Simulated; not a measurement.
Reaction (formal exchange of groups at a B–Si bond): `B[SiH2]C=N` + `C=CCl` → `BC(=C)Cl` + `N=C[SiH3]`

Program: an electronic-structure code. Geometries: PBE0-D4/def2-TZVP. ΔE: electronic, gas phase. CCSD(T)/CBS is the MP2 limit (def2-TZVPP, def2-QZVPP) plus CCSD(T) − MP2 in def2-TZVPP, frozen cores. This one scheme is used for every species. Functionals use def2-TZVPP. Each species was taken in one conformer, which may not be the lowest.

```tsv
level	ΔE (kJ/mol)
r2SCAN0-D4	-45.7
PBE	-37.9
```

(1) What does CCSD(T)/CBS give? (An estimate is asked.)

Largest T1 diagnostic among the species: 0.014.

Results:

(1) The calculation gave: -48.1 kJ/mol. The listed levels differ from it by 2.4, 10.2 kJ/mol.

From BLYP to BHLYP (50 % exact exchange), in def2-TZVPP and without D4, ΔE moves by −6.1 kJ/mol. At CCSD(T), def2-SVP lies −6.5 kJ/mol from the extrapolated value and def2-TZVPP +0.2 kJ/mol.

CCSD(T)/CBS has its own doubt, a few kJ/mol and more with outer-core shells, so smaller differences from it don't rank the levels.

Wall times of runs on species here (6 to 10 atoms): CCSD(T)/def2-SVP single point (4 runs), 0.35 to 2.6 s each; PBE0-D4/def2-TZVP vibrational analysis (4 runs), 15 s to 2 min each. They ran on 2 to 4 threads of various Arm Neoverse and Intel Xeon processors. The hosts were shared, and the program was a development build.
